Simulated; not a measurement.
Reactions of `[GeH3][SiH]1CS1`.

Calculated with an electronic-structure code (gas phase, PBE0-D4/def2-TZVP geometries, no zero-point term in ΔE). CBS: MP2 limit from def2 TZ/QZ plus the TZ coupled-cluster correction, frozen cores. This one scheme is used for every species. For Ge outer-core shells are correlated without core-valence functions, which leaves a few kJ/mol of doubt a bond. Scalar relativity is left out up to krypton. One conformer a species, not always the lowest.

(1) Order these by ΔE at CCSD(T)/CBS, lowest first. (Estimate.)
A. `[GeH3][SiH]1CS1` + `NC#CO` → `N[SiH]1CS1` + `OC#[C][GeH3]`
B. `[GeH3][SiH]1CS1` + `NC(=O)S` → `O=C(S)[NH][GeH3]` + `C1[SiH2]S1`
C. `[GeH3][SiH]1CS1` + `CC(N)O` → `N[CH](O)[GeH3]` + `C[SiH]1CS1`
D. `[GeH3][SiH]1CS1` → `[SiH3][C](=S)[GeH3]`
E. `[GeH3][SiH]1CS1` + NH₃ → `N[SiH]1CS1` + GeH₄

Largest T1 diagnostic: 0.015, for `NC(=O)S`.

## Answers

(1) A (-134.1 kJ/mol), E (-35.4 kJ/mol), B (-2.5 kJ/mol), C (+42.9 kJ/mol), D (+126.5 kJ/mol).

Wall times of runs on species here: PBE0-D4/def2-TZVP vibrational analysis (10 runs), 7.5 s to 3.6 min each. They ran on 2 to 4 threads of various AMD EPYC, Arm Neoverse and Intel Xeon processors (where recorded). Some shared hosts; development build.
